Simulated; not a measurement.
The gradient vanishes at this geometry of [Zn(Et)]+.

```xyz
8

Zn     1.1598     1.5498     1.2243
C      0.6317    -0.1449     0.2254
C     -0.7380    -0.0649    -0.3678
H      0.7597    -0.8684     1.0321
H      1.4571    -0.1903    -0.4869
H     -0.8391     0.7094    -1.1275
H     -1.5288     0.0383     0.3745
H     -0.9023    -1.0288    -0.8739
```
Charge +1, spin multiplicity 1.

Q: A frequency calculation with PBE0/def2-TZVP, unrestricted follows. What does it show?

A: Minimum. Modes (cm⁻¹): 222, 246, 422, 689, 920, 926, 1052, 1142, 1231, 1389, 1443, 1447, 1485, 3008, 3094, 3118, 3162, 3180. No other multiplicity that converged ends lower. At this point <S²> = 0.00.
